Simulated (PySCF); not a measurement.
# What settings do to a single point of Ce(CH3)3

The sound run of Ce(CH3)3 (singlet in the valence; each metal's 4f electrons, 1 of them, lie in its core potential, out of spins and levels) uses PySCF 2.14.0, RKS r2SCAN, Ce lcecp-1-SVP with ECP47, C def2-SVP, H def2-SVP; non-relativistic Hamiltonian with scalar-relativistic core potentials where named; density fitting; no spin-orbit coupling, grid (50, 194), threshold 1e-8 Eh and 55 cycles, at the relaxed geometry:

```xyz
13

Ce    0.0000    0.0000   -0.9597
C     2.2700    0.0007    0.0238
H     3.0839    0.2048   -0.7020
H     2.3535    0.7796    0.8082
H     2.5178   -0.9637    0.5108
C    -1.1356    1.9655    0.0238
H    -1.7193    2.5684   -0.7020
H    -1.8519    1.6484    0.8082
H    -0.4244    2.6623    0.5108
C    -1.1343   -1.9662    0.0238
H    -1.3646   -2.7731   -0.7020
H    -0.5016   -2.4280    0.8082
H    -2.0935   -1.6987    0.5108
```

There Ce1 has a Mulliken charge of 1.13 e and the dipole about the centre of mass is 4.78 D. Each run below changes one thing and starts from free metal ions and neutral atoms unless it says otherwise; with 55 cycles, smearing, a level shift and second-order steps follow where DIIS fails, and their cycles count. Energy shifts count from the sound run. On f atoms grids over 110 angular points are at least (60, 302).

```json
{"change": "cycle limit 8", "outcome": "converged", "cycles": "8", "energy shift (eV)": "0.0000", "largest force component (eV/Å)": "0.01", "charge on Ce1 (e)": "1.13", "dipole about the centre of mass (D)": "4.78"}
```

Q: One further run converged with energy shift (eV) -0.0286, largest force component (eV/Å) 0.18, charge on Ce1 (e) 1.13, dipole about the centre of mass (D) 4.77. Which change was it?
A. grid (30, 86)
B. threshold 1e-06
C. start from the bare core Hamiltonian, limit 66 cycles

A: A.

Q: And the other changes listed?

A: 
| change | outcome | cycles | energy shift (eV) | largest force component (eV/Å) | charge on Ce1 (e) | dipole about the centre of mass (D) |
| --- | --- | --- | --- | --- | --- | --- |
| start from the bare core Hamiltonian, limit 66 cycles | converged | 12 | 0.0000 | 0.01 | 1.13 | 4.78 |
| threshold 1e-06 | converged | 7 | 0.0000 | 0.01 | 1.13 | 4.78 |

Forces carry noise of the integration grid, about 0.01 to 0.03 eV/Å.

No frequency check is given that shows the relaxed geometry to be a minimum. An lcecp potential fixes the number of 4f electrons, so in runs with it no electron can move into or out of that shell.

Cost: 6 timed runs behind this (inputs of 13 atoms) took 3.9 s to 1.8 min of wall time each (median 6.7 s), on 2 threads of AMD EPYC 9R45 (Zen 5). The hosts were shared with other jobs.
